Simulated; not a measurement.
All-electron atom: the californium ion Cf+ in [Rn] 5f10 7s1. All-electron calculation, scalar-relativistic Kohn-Sham, LDA (Slater exchange, Perdew-Wang correlation), spin-polarised, spherical densities, finite nucleus; open shells are filled with parallel spins first (spin-orbit coupling, left out, can overturn this in heavy ions); Fermi nuclear charge, rms radius 5.84 fm (estimated from 0.836 A^(1/3) + 0.57 fm). Program: a radial shooting solver on a logarithmic mesh with Libxc functionals.

Unscreened Slater integrals over Kohn-Sham orbitals (cm^-1). They are taken over the spin-up orbitals. Empty in this configuration: 6d.

integral,value
"F0(7s,7s)",56409
"F0(7s,5f)",71152
"G3(7s,5f)",4226.2
"F0(7s,6p)",68945
"G1(7s,6p)",7358.7
"F0(7s,6s)",70643
"G0(7s,6s)",2682.7
"F0(7s,6d)",60469
"G2(7s,6d)",25794
"F0(5f,5f)",170370
"F2(5f,5f)",83112
"F4(5f,5f)",53851
"F6(5f,5f)",39400
"F0(5f,6p)",135190
"F2(5f,6p)",59043
"G2(5f,6p)",39356
"G4(5f,6p)",28741
"F0(5f,6s)",158250
"G3(5f,6s)",49439
"F0(5f,6d)",86024
"F2(5f,6d)",24525
"F4(5f,6d)",12418
"G1(5f,6d)",14119
"G3(5f,6d)",10131
"G5(5f,6d)",7498.7
"F0(6p,6p)",119850
"F2(6p,6p)",65145
"F0(6p,6s)",132390
"G1(6p,6s)",80355
"F0(6p,6d)",82516
"F2(6p,6d)",35217
"G1(6p,6d)",36173
"G3(6p,6d)",22342
"F0(6s,6s)",151820
"F0(6s,6d)",85643
"G2(6s,6d)",15500
"F0(6d,6d)",67359
"F2(6d,6d)",34394
"F4(6d,6d)",22350

Derived for the open shells (J is the average intra-shell exchange parameter used in DFT+U). 5f: F4/F2 = 0.648, F6/F2 = 0.474, J = (286 F2 + 195 F4 + 250 F6)/6435 = 6856 cm^-1.

Time and hardware: the calculation behind this took 0.35 s of wall time on one thread (processor not recorded).
